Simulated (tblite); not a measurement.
C5H6OS2 (charge -1 and doublet state).
Structure used (GFN2-xTB), in Å, numbered top down from 1:
```
atom  x, y, z in Å
C1     2.6244    0.4886    0.1831
O2     1.8156    0.0677   -0.8916
C3     0.4831   -0.0706   -0.5518
C4    -0.2768   -1.2148   -0.6187
C5    -1.5915   -1.0378   -0.2120
C6    -1.9561    0.2947    0.0265
S7    -3.2039    0.6754    1.2523
S8    -0.4686    1.3276   -0.0451
H9     3.6347    0.6200   -0.2087
H10    2.2597    1.4395    0.5890
H11    2.6359   -0.2553    0.9913
H12    0.1408   -2.1556   -0.9473
H13   -2.3136   -1.8354   -0.1333
H14   -3.7843    1.6556    0.5292
```

Calculated harmonic vibrations of the isolated species, GFN2-xTB (tblite), most abundant isotopes, no scaling. The method is semi-empirical: single wavenumbers can be off by several per cent or more. Modes of hydrogen on sulfur can be 10 to 20 % off. One conformer, not necessarily the lowest. Open shells enter through the occupations alone, without spin polarisation, and single modes of such species can be off by tens of per cent.

Harmonic wavenumbers (cm⁻¹): 34.6, 75.1, 153.6, 154.3, 181.0, 210.3, 279.0, 327.2, 350.9, 439.5, 458.0, 528.9, 629.2, 660.8, 688.4, 783.1, 806.8, 884.8, 986.8, 1031.8, 1106.4, 1125.2, 1157.6, 1176.7, 1302.4, 1392.6, 1429.7, 1471.4, 1491.5, 1496.6, 2176.5, 2877.9, 2918.6, 2977.1, 3045.6, 3075.3.

A = 3649, B = 843.4, C = 733.9 MHz; mass 145.986 u (most abundant isotopes); point group C1, symmetry number 1; spin multiplicity 2.

Question: Zero-point energy?

Answer: ½Σν̃ = 19943 cm⁻¹ = 238.57 kJ/mol.

Question: Give the ideal-gas entropy at 200 K and 1 bar in the rigid-rotor, harmonic-oscillator model (classical rotation).

Answer: Translation 162.71, rotation 117.80, vibration 76.44, spin (R ln 2) 5.76: S = 362.7 J/(mol K).

Question: And Cp and H(200 K) − H(0)?

Answer: Cp = 114.22 J/(mol K), of which vibrations give 80.97 (their classical limit is 36 R = 299.3); H(200 K) − H(0) = 14.92 kJ/mol without the zero-point energy, 8.26 from vibrations.

Question: Which modes carry the vibrational entropy at 200 K?

Answer: 34.6 cm⁻¹: 19.90; 75.1 cm⁻¹: 13.53; 153.6 cm⁻¹: 7.89; 154.3 cm⁻¹: 7.86; 181.0 cm⁻¹: 6.68; 210.3 cm⁻¹: 5.62 J/(mol K); the other 30 give 14.94 together.

Question: What must be added to the electronic energy to get the Gibbs energy at 200 K and 1 bar?

Answer: ZPE + [H(200 K) − H(0)] − T·S = 238.57 + 14.92 − 72.54 = 180.95 kJ/mol.

Question: Blend soft modes into free rotors: weight 1/[1 + (100 cm⁻¹/ν̃)⁴] for the oscillator and the rest for a rotor with moment μB/(μ + B), μ = h/(8π²ν), B = 10⁻⁴⁴ kg m². What vibrational entropy results?

Answer: 70.20 J/(mol K) in place of 76.44, which changes −T·S at 200 K by +1.25 kJ/mol.

Question: How do the functions run with temperature in this model?

Answer: 
| T (K) | S (J/(mol K)) | Cp (J/(mol K)) | H − H(0) (kJ/mol) | G − H(0) (kJ/mol) | ln q(vib) |
| --- | --- | --- | --- | --- | --- |
| 100 | 297.8 | 76.2 | 5.33 | -24.45 | 1.75 |
| 300 | 415.4 | 147.4 | 28.03 | -96.60 | 6.67 |
| 500 | 503.9 | 200.2 | 63.13 | -188.83 | 11.33 |
| 800 | 609.5 | 247.9 | 131.06 | -356.51 | 17.62 |
| 1000 | 667.0 | 267.6 | 182.73 | -484.30 | 21.38 |

q(vib) and H(0) count from the zero-point level.

Hindered rotation and anharmonicity are outside this model. Other conformers, if any are populated, would add a mixing term that is left out. The structure is chiral; the term R ln 2 for an equal mix with its mirror image is left out.

Time and hardware: the GFN2-xTB harmonic vibrations run behind this (14 atoms in its input) took 0.41 s on one thread of Arm Neoverse V2. The host was shared, so the time is rough.
